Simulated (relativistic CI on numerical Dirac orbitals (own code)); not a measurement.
**Radial parameters of Ts86+**

Method of calculation: Dirac-Coulomb-Breit CI, KLI orbitals optimised for each configuration, model QED (radiative potential, 1s self-energy scaled to tabulated hydrogen-like ionisation energies up to Z = 110 and extrapolated), unscaled Slater integrals (own radial code, finite nucleus).

Slater integrals F^k, G^k are unscaled and averaged over j, outside the closed core [Ar] 3d10; ζ comes from projecting the Hamiltonian with its Breit term on Σ l·s of the shell.

- 4s2 4p: ζ(4p) = 6.7952e+06 cm⁻¹; <r>(4p) = 0.2101, <r^2>(4p) = 0.05067 (bohr units).
- 4s2 4d: ζ(4d) = 688380 cm⁻¹; <r>(4d) = 0.2125, <r^2>(4d) = 0.05191 (bohr units).
- 4s 4p2: F^2(4p,4p) = 462800, G^1(4s,4p) = 589140, ζ(4p) = 6.791e+06 cm⁻¹; <r>(4s) = 0.1941, <r^2>(4s) = 0.04279, <r>(4p) = 0.2101, <r^2>(4p) = 0.05065 (bohr units).

Averages of the first 10 configurations, taken without configuration mixing, which lowers the lowest level and can move excited configurations by several eV; other configurations of the list can lie among them:

```
Configuration  Parity  States  Average energy above the lowest level (eV)
       4s2 4p     odd       6                                       844.0
       4s2 4d    even      10                                      1718.0
       4s 4p2    even      30                                      1900.9
       4s2 4f     odd      14                                      2168.0
          4p3     odd      20                                      2978.9
     4s 4p 4d     odd     120                                      2766.3
     4s 4p 4f    even     168                                      3216.2
       4p 4d2     odd     270                                      4698.6
       4s 4d2    even      90                                      3638.1
       4p 4f2     odd     546                                      5594.8
```

The calculation behind this took 1.8 s on one thread (processor not recorded).
